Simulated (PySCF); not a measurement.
**Finite-field polarisability of Cu⁺ (copper, charge +1)**

[Ar] 3d10, closed-shell 1S. All numbers are calculated (PySCF 2.14, the spin-free X2C one-electron Hamiltonian (Gaussian nucleus), in aug-cc-pVDZ-DK (7s6p4d2f, 59 functions)). Frozen: [Ar]. Energy changes in a uniform field (μhartree):

```json
{"axis": "x", "F (au)": "0.0064", "HF": "-100.294", "MP2": "-137.319", "CCSD": "-122.160", "CCSD(T)": "-129.595"}
{"axis": "x", "F (au)": "0.0128", "HF": "-401.500", "MP2": "-550.116", "CCSD": "-489.378", "CCSD(T)": "-519.252"}
```

Problem. Derive α along x at CCSD(T) from the two fields.

Solution. With ΔE = −αF²/2 − γF⁴/24, α = −(16 ΔE(F) − ΔE(2F))/(6F²) = 6.324 bohr³.

Problem. And the mean polarisability at each level?

Solution. HF 4.896, MP2 6.702, CCSD 5.962, CCSD(T) 6.324 bohr³.

A double-zeta set is small for polarisabilities.
